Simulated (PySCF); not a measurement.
This PySCF input asks for the NMR shieldings of SMILES C[NH][GeH2][NH]C(C)C, C4H14GeN2; the geometry comes from GFN2-xTB.

```python
import basis_set_exchange as bse
import numpy as np
from pyscf import gto, dft
from pyscf.prop import nmr

atoms = """
C     2.436250    1.051977   -0.591885
N     2.250634    0.088329    0.478176
Ge    1.286314   -1.430986    0.263264
N    -0.316697   -0.869944   -0.349207
C    -1.089405    0.179784    0.290146
C    -1.942859   -0.347472    1.443770
C    -1.961085    0.881059   -0.750523
H     1.520511    1.089734   -1.178685
H     2.624405    2.043703   -0.173392
H     3.263877    0.798997   -1.263594
H     3.087982    0.002906    1.037034
H     1.728743   -2.422331   -0.794664
H     1.368851   -2.076539    1.632656
H    -0.924263   -1.580817   -0.733985
H    -0.363044    0.895797    0.689380
H    -2.671678   -1.068339    1.076156
H    -1.306014   -0.840038    2.176870
H    -2.474214    0.466608    1.930368
H    -2.696795    0.187311   -1.153752
H    -1.345345    1.244656   -1.569463
H    -2.485087    1.722547   -0.304438
"""
names = dict.fromkeys(["C", "N", "Ge", "H"], "pcSseg-1")
basis = {el: gto.basis.parse(bse.get_basis(n, elements=[el], fmt="nwchem")) for el, n in names.items()}
mol = gto.M(atom=atoms, basis=basis, charge=0, verbose=0)
mf = dft.RKS(mol, xc="PBE0")
mf.grids.level = 2
mf.grids.alignment = dft.numint.BLKSIZE   # the property module wants whole blocks of grid points
mf.conv_tol = 1e-9
mf.kernel()

calc = nmr.RKS(mf)   # GIAO
C = mf.mo_coeff
Co = C[:, mf.mo_occ > 0]
resp = mf.gen_response(singlet=True, hermi=2)
def vind(x):   # induced exchange potential for any number of trial vectors
    d = np.einsum("pi,xij,qj->xpq", C, 2 * x.reshape(-1, C.shape[1], Co.shape[1]), Co, optimize=True)
    return np.einsum("xpq,pi,qj->xij", resp(d - d.transpose(0, 2, 1)), C, Co, optimize=True).ravel()
mo1, _ = nmr.rhf.solve_mo1(calc, with_cphf=vind)
sigma = calc.kernel(mo1)
for i, s in enumerate(sigma):   # ppm
    w = np.linalg.eigvalsh((s + s.T) / 2)
    print("%2d %-2s iso %8.1f  s11 %8.1f  s22 %8.1f  s33 %8.1f" % (i, mol.atom_pure_symbol(i), w.mean(), *w))
```

Q: Give the expected output.

A: 
```
 0 C  iso    154.9  s11    128.6  s22    148.8  s33    187.3
 1 N  iso    253.4  s11    208.0  s22    255.6  s33    296.6
 2 Ge iso   1371.5  s11   1280.3  s22   1332.6  s33   1501.5
 3 N  iso    216.2  s11    170.4  s22    208.6  s33    269.6
 4 C  iso    141.7  s11    119.2  s22    143.9  s33    161.8
 5 C  iso    158.6  s11    140.2  s22    149.5  s33    186.1
 6 C  iso    157.6  s11    137.4  s22    148.5  s33    186.7
 7 H  iso     28.7  s11     22.8  s22     29.7  s33     33.7
 8 H  iso     28.9  s11     24.1  s22     26.2  s33     36.3
 9 H  iso     29.0  s11     23.4  s22     26.4  s33     37.1
10 H  iso     32.2  s11     21.7  s22     30.2  s33     44.6
11 H  iso     26.8  s11     19.8  s22     21.5  s33     38.9
12 H  iso     26.6  s11     19.9  s22     21.6  s33     38.4
13 H  iso     32.3  s11     23.7  s22     31.8  s33     41.4
14 H  iso     28.4  s11     23.4  s22     30.2  s33     31.6
15 H  iso     31.1  s11     28.6  s22     28.8  s33     36.0
16 H  iso     30.2  s11     25.3  s22     30.0  s33     35.3
17 H  iso     30.6  s11     26.2  s22     27.6  s33     37.9
18 H  iso     30.9  s11     28.0  s22     28.8  s33     35.7
19 H  iso     30.3  s11     25.9  s22     29.0  s33     35.9
20 H  iso     30.5  s11     26.3  s22     27.6  s33     37.6
```

These numbers come from an equivalent density-fitted implementation of the same equations, which agrees with the script to about 0.01 ppm for H and up to a few tenths of a ppm for heavy atoms, so last digits may differ.

Relativistic effects, spin–orbit coupling among them, are left out; they matter for Ge and for the light atoms bonded to it.

Size and cost of the density-fitted run: 213 basis functions, 82 s wall time on 1 thread of an Arm Neoverse N1, shared host; peak memory 0.88 GiB.
